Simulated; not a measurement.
Computed with an electronic-structure code on PBE0-D4/def2-TZVP structures; ΔE is electronic, products minus reactants. CCSD(T)/CBS is the MP2 limit (def2-TZVPP, def2-QZVPP) plus CCSD(T) − MP2 in def2-TZVPP, frozen cores. This one scheme is used for every species. Functionals use def2-TZVPP. def2 core potentials past Kr. For Sn outer-core shells are correlated without core-valence functions, which leaves a few kJ/mol of doubt a bond.

Consider the formal exchange of groups at the Sn–C bond: `CC1=C[CH]1[SnH3]` + `C#CC` → `CC#[C][SnH3]` + `CC1=CC1`.

CCSD(T)/CBS gives -9.7 kcal/mol.

Q: Another level gave -11.3 kcal/mol. Which?
A. PBE-D4/def2-TZVPP
B. r2SCAN-D4/def2-TZVPP
C. CCSD(T)/def2-TZVPP
D. HF/def2-TZVPP

A: C. CCSD(T)/def2-TZVPP -11.3, r2SCAN-D4 -10.2, HF/def2-TZVPP -14.3, PBE-D4 -8.8 kcal/mol.

Largest T1 diagnostic among the species: 0.013.

In def2-TZVPP, CCSD(T) changes the Hartree–Fock value by +3.1 kcal/mol (the triples alone add +0.4 kcal/mol) and MP2 changes it by +3.5 kcal/mol. The D4 term adds +1.3 kcal/mol with B3LYP and +0.7 kcal/mol with PBE0; it sums over pairs of atoms, weighted by their polarisabilities, and B3LYP, whose exchange is more repulsive, gets the larger term.

B3LYP here is the variant with VWN-RPA as its local correlation; programs differ in this.

CCSD(T)/CBS has its own doubt, a few kJ/mol and more with outer-core shells, so smaller differences from it don't rank the levels.

Wall-clock times of runs on species here (7 to 13 atoms): PBE-D4/def2-TZVPP single point (4 runs), 0.7 to 3.1 s each on 2 to 4 threads, plus one NVIDIA H100 GPU for one of the runs; CCSD(T)/def2-TZVPP single point (4 runs), 7 s to 1.9 min each on 2 to 4 threads, plus one NVIDIA H100 GPU for one of the runs. They ran on various AMD EPYC and Arm Neoverse processors. The hosts and some GPUs were shared, so the times are rough. The program was a development build.
